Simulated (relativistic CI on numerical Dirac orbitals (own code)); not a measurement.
## Radial parameters of Sg LI

Method of calculation: Dirac-Coulomb-Breit CI, separate exchange-only KLI orbitals for each configuration, model QED (radiative potential, 1s self-energy scaled to tabulated hydrogen-like ionisation energies), unscaled Slater integrals (own radial code, finite nucleus).

Slater integrals F^k, G^k are unscaled and averaged over j, outside the closed core [Ar] 3d10; ζ comes from projecting the Hamiltonian with its Breit term on Σ l·s of the shell.

- 4s2 4p6 4d10 4f10: F^2(4f,4f) = 414520, F^4(4f,4f) = 271380, F^6(4f,4f) = 198850, ζ(4f) = 67210 cm⁻¹; <r>(4f) = 0.2556, <r^2>(4f) = 0.07438 (bohr units).
- 4s2 4p6 4d9 4f11: ζ(4d) = 321920, F^2(4f,4f) = 413980, F^4(4f,4f) = 271010, F^6(4f,4f) = 198570, F^2(4d,4f) = 366540, F^4(4d,4f) = 237750, G^1(4d,4f) = 371940, G^3(4d,4f) = 257150, G^5(4d,4f) = 189100, ζ(4f) = 66829 cm⁻¹; <r>(4d) = 0.274, <r^2>(4d) = 0.08607, <r>(4f) = 0.2558, <r^2>(4f) = 0.07454 (bohr units).
- 4s2 4p6 4d8 4f12: F^2(4d,4d) = 363890, F^4(4d,4d) = 247030, ζ(4d) = 321730, F^2(4f,4f) = 413450, F^4(4f,4f) = 270630, F^6(4f,4f) = 198290, F^2(4d,4f) = 366340, F^4(4d,4f) = 237640, G^1(4d,4f) = 372090, G^3(4d,4f) = 257150, G^5(4d,4f) = 189070, ζ(4f) = 66451 cm⁻¹; <r>(4d) = 0.2741, <r^2>(4d) = 0.08615, <r>(4f) = 0.2561, <r^2>(4f) = 0.07471 (bohr units).

(1) Give the Racah parameters of the d shell in 4s2 4p6 4d8 4f12.

Averages of the first 10 configurations, taken without configuration mixing, which lowers the lowest level and can move excited configurations by several eV; other configurations of the list can lie among them:

| Configuration | Parity | States | Average energy above the lowest level (eV) |
| --- | --- | --- | --- |
| 4s2 4p6 4d10 4f10 | even | 1001 | 66.1 |
| 4s2 4p6 4d9 4f11 | odd | 3640 | 553.0 |
| 4s2 4p6 4d8 4f12 | even | 4095 | 1043.9 |
| 4s2 4p6 4d10 4f9 5s | odd | 4004 | 513.1 |
| 4s2 4p5 4d10 4f11 | even | 2184 | 1143.9 |
| 4s2 4p6 4d10 4f8 5s2 | even | 3003 | 977.2 |
| 4s2 4p4 4d10 4f12 | even | 1365 | 2223.0 |
| 4s 4p6 4d10 4f11 | odd | 728 | 1744.6 |
| 4s2 4p5 4d9 4f12 | odd | 5460 | 1631.0 |
| 4p6 4d10 4f12 | even | 91 | 3427.6 |

Answers

(1) B = F²/49 − 5F⁴/441 = 4626 cm⁻¹ and C = 35F⁴/441 = 19605 cm⁻¹.

Timing: the run behind this needed 1.9 s (wall time) on one thread (processor not recorded).
